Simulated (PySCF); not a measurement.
# Computed vibrations of [ThCl2]2+

[ThCl2]2+ (singlet). PySCF 2.14.0, RKS PBE0, Th Stuttgart RSC 1997 with ECP60, Cl def2-SVP; non-relativistic Hamiltonian with scalar-relativistic core potentials where named; density fitting; no spin-orbit coupling. Central differences of gradients.

```xyz
3

Th    0.0000    0.0000   -0.3468
Cl    1.8803    0.0000    1.1504
Cl   -1.8803    0.0000    1.1504
```

Run from Python with OMP_NUM_THREADS=2. Where DIIS fails, smearing, a level shift and second-order steps follow.
It took 27 s on 2 threads of Arm Neoverse V2 (shared host).

Q: What are the harmonic wavenumbers and infrared intensities?

A: Modes are labelled in C2v; negative numbers are unstable modes, those under 60 cm⁻¹ near the noise; a finer grid moves soft modes by up to 10 cm⁻¹.
```tsv
cm⁻¹	km/mol	symmetry
82	2.1	a1
426	80.4	b2
438	24.1	a1
```

Q: Is this a minimum?

A: Yes. Ideal gas at 298.15 K and 1 bar: S = 313.4 J/(mol K), Cp = 53.2 J/(mol K), H − H(0 K) = 13.4 kJ/mol (rigid rotor, harmonic modes, spin degeneracy alone).
